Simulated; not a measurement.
Reactions of BH5SSi (`[SiH3]BS`).

Isolated molecules relaxed with PBE0-D4/def2-TZVP; ΔE leaves out vibrations. CCSD(T)/CBS adds triple-zeta CCSD(T) − MP2 to the extrapolated MP2 energy (def2 sets, frozen cores). This one scheme is used for every species, atoms too. For atomizations the MP2-based limit and the directly extrapolated one differ by several kJ/mol either way, and by 10 to 25 for some Ge, Se and Sn compounds, so smaller differences from it don't rank the levels. DFT in def2-TZVPP. B3LYP here is the variant with VWN-RPA as its local correlation; programs differ in this. No spin–orbit coupling; open shells (•) take unrestricted orbitals. Spin–orbit coupling would lower the free atoms: a little for B, S, Si. Each species was taken in one conformer, which may not be the lowest.

```
                                                     reaction  ωB97M-V (eV)  B3LYP-D4 (eV)  ωB97X-V (eV)
                       `[SiH3]BS` + CH₃OH → `COB[SiH3]` + H₂S         -0.48          -0.49         -0.48
            `[SiH3]BS` + `N[SiH](O)F` → `O[SiH](F)NBS` + SiH₄         -1.28          -1.27         -1.24
          `[SiH3]BS` + `NC(O)(F)F` → `NC(F)(F)O[SiH3]` + `BS`         -1.03          -1.02         -1.00
    `[SiH3]BS` + `C=C[SiH](O)F` → `C=C[SiH](F)O[SiH3]` + `BS`         -1.22          -1.23         -1.19
                            `[SiH3]BS` → `[BH]S`• + `[SiH3]`•          3.97           3.75          3.98
                       `[SiH3]BS` + CH₃SH → `CSB[SiH3]` + H₂S         -0.11          -0.12         -0.10
                              `[SiH3]BS` + PH₃ → `PBS` + SiH₄         -0.34          -0.34         -0.33
    `[SiH3]BS` + `OB(F)O[SiH3]` → `FB(O[SiH3])O[SiH3]` + `BS`         -1.02          -1.01         -0.99
`[SiH3]BS` + `[CH3][AlH][Cl]` → `[CH3][Al]([Cl])[BH]S` + SiH₄          0.05           0.05          0.06
                            `[SiH3]BS` → B• + 5 H• + S• + Si•         25.48          25.40         25.57
```

Question: Give the CCSD(T)/CBS values in the same order. (Best estimate.)

Answer: the program gave: -0.44, -1.22, -1.00, -1.21, 3.92, -0.13, -0.34, -1.00, 0.03, 25.29 eV.

Largest T1 diagnostic: 0.018, for `[BH]S`•.

Wall-clock times of runs on species here (3 to 13 atoms): PBE0-D4/def2-TZVPP single point (22 runs), 0.25 to 6.5 s each on 2 to 4 threads, plus one NVIDIA H100 GPU for one of the runs; PBE0-D4/def2-TZVP vibrational analysis (21 runs), 2.9 s to 4.4 min each on 2 to 4 threads, plus one NVIDIA H100 GPU for one of the runs. They ran on various AMD EPYC, Arm Neoverse and Intel Xeon processors (where recorded). Some hosts and some GPUs were shared, and the program was a development build.
